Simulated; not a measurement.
A set of 12 reactions (substitution), with CCSD(T)/CBS values in kJ/mol:

| reaction | ΔE |
| --- | --- |
| `C[Si]1(Cl)C[SiH2]1` + `C[Se][SiH2]O` → `CO[SiH2][Se]C` + `Cl[SiH]1C[SiH2]1` | 76.0 |
| `CC[NH][AlH2]` + `CB(C)N` → `CNB(C)C` + `C[NH][AlH2]` | 45.5 |
| `FCCOCF` + `[SH][SnH3]` → `FC[S][SnH3]` + `COCF` | 23.2 |
| `CB(O)S` + `[GaH2][SeH]` → `C[Se][GaH2]` + `OBS` | 56.8 |
| `[SiH3][C]1=[CH][GeH2]1` + H–F → `F[C]1=[CH][GeH2]1` + SiH₄ | 112.9 |
| `C[Si](C)(F)C#N` + `N=S=O` → `CN=S=O` + `C[SiH](F)C#N` | 72.1 |
| `C/C=C\BCl` + H–F → `C/C=C\F` + `BCl` | 108.9 |
| `CC(F)(F)[SiH2]F` + CH₃OH → `COC(C)(F)F` + `F[SiH3]` | -15.1 |
| `C/C=C(\N)F` + CH₃OH → `C/C=C(\F)OC` + NH₃ | -1.4 |
| `C#[C][Zn][F]` + `[CH3][AlH][OH]` → `C#C[O][AlH][CH3]` + `[F][ZnH]` | 121.1 |
| `O=C([SiH3])S` + `O[SiH2]F` → `O=C([SiH3])O[SiH2]F` + H₂S | -11.9 |
| `C[Si](O)(O)Br` + `COB(O)OC` → `COB(OC)OC` + `O[SiH](O)Br` | 110.9 |

Computed with an electronic-structure code on PBE0-D4/def2-TZVP structures; ΔE is electronic, products minus reactants. CBS: MP2 limit from def2 TZ/QZ plus the TZ coupled-cluster correction, frozen cores. This one scheme is used for every species. Double bonds are as drawn, so ΔE can hold a change between cis and trans. DFT in def2-TZVPP. B3LYP here is the variant with VWN-RPA as its local correlation; programs differ in this. def2 core potentials past Kr. For Br, Ga, Ge, Se, Sn outer-core shells are correlated without core-valence functions, which leaves a few kJ/mol of doubt a bond. Scalar relativity is left out up to krypton. One conformer a species, not always the lowest. Close contacts that the SMILES don't draw, and that count in the energies: H···Si 1.62 Å in `C[Si]1(Cl)C[SiH2]1`.

(1) Give the mean, mean absolute and largest difference (level minus CCSD(T)/CBS, kJ/mol) for: PBE-D4, r2SCAN-D4, B3LYP-D4, B2PLYP, PBE, r2SCAN, PBE0, HF/def2-TZVPP, CCSD/def2-TZVPP, CCSD(T)/def2-TZVPP, HF/def2-QZVPP, HF/CBS(def2), MP2/CBS(def2), CCSD/CBS(def2). (An estimate is asked.)

The largest T1 diagnostic in the set is 0.020, for `N=S=O` (customary mark 0.02).

CCSD(T)/CBS is a level of theory with its own doubt, and the functionals carry their triple-zeta basis error, so these figures describe this set and don't rank the functionals.

Answers

(1) The program gave:
```tsv
level	mean	mean absolute	largest
PBE-D4	-5.2	8.6	-29.8
r2SCAN-D4	-4.7	6.4	-23.3
B3LYP-D4	-6.5	7.3	-24.9
B2PLYP	-4.7	5.3	-18.8
PBE	-6.1	9.6	-32.9
r2SCAN	-4.8	6.7	-24.9
PBE0	-4.6	6.7	-23.6
HF/def2-TZVPP	-11.4	14.4	-29.0
CCSD/def2-TZVPP	-3.0	4.4	-10.2
CCSD(T)/def2-TZVPP	-2.5	3.3	-9.3
HF/def2-QZVPP	-11.7	14.6	-29.7
HF/CBS(def2)	-11.7	14.7	-29.8
MP2/CBS(def2)	4.4	5.2	13.9
CCSD/CBS(def2)	-0.4	1.6	-3.7
```

Wall-clock times of runs on species here (2 to 16 atoms): PBE-D4/def2-TZVPP single point (46 runs), 0.2 to 5 s each on 2 to 4 threads, plus one NVIDIA H100 GPU for 2 of the runs; r2SCAN-D4/def2-TZVPP single point (46 runs), 0.45 to 9.1 s each on 2 to 4 threads, plus one NVIDIA H100 GPU for 2 of the runs; PBE0-D4/def2-TZVP relaxation (46 runs), 0.6 to 91 s each on 2 to 4 threads, plus one NVIDIA H100 GPU for 4 of the runs; PBE0-D4/def2-TZVP vibrational analysis (35 runs), 1.2 s to 3.7 min each on 2 to 4 threads, plus one NVIDIA H100 GPU for 2 of the runs. They ran on various AMD EPYC, Arm Neoverse and Intel Xeon processors (where recorded). Some hosts and some GPUs were shared, and the program was a development build.
